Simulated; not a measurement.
Reaction (substitution at a C–S bond): `[SiH3][SiH2]CS` + `[OH][AlH2]` → `[AlH2][O]C[SiH2][SiH3]` + H₂S

Computed with an electronic-structure code on PBE0-D4/def2-TZVP structures; ΔE is electronic, products minus reactants. CCSD(T)/CBS is the MP2 limit (def2-TZVPP, def2-QZVPP) plus CCSD(T) − MP2 in def2-TZVPP, frozen cores. This one scheme is used for every species. One conformer a species, not always the lowest.

```csv
level,ΔE (kcal/mol)
MP2/def2-QZVPP,16.1
CCSD/CBS(def2),14.0
```

Q: What does CCSD(T)/CBS give? (Estimate.)

A: the program gave: +14.3 kcal/mol. The listed levels differ from it by 1.8, -0.3 kcal/mol.

Largest T1 diagnostic among the species: 0.014.

In def2-TZVPP, CCSD(T) changes the Hartree–Fock value by +1.9 kcal/mol (the triples alone add +0.3 kcal/mol) and MP2 changes it by +4.2 kcal/mol.

CCSD(T)/CBS has its own doubt, a few kJ/mol and more with outer-core shells, so smaller differences from it don't rank the levels.

Wall times of runs on species here: CCSD(T)/def2-TZVPP single point (4 runs), 0.3 s to 17 min each. They ran on 2 to 4 threads of Arm Neoverse V2 or Intel Xeon Platinum 8581C (where recorded). Some shared hosts; development build.
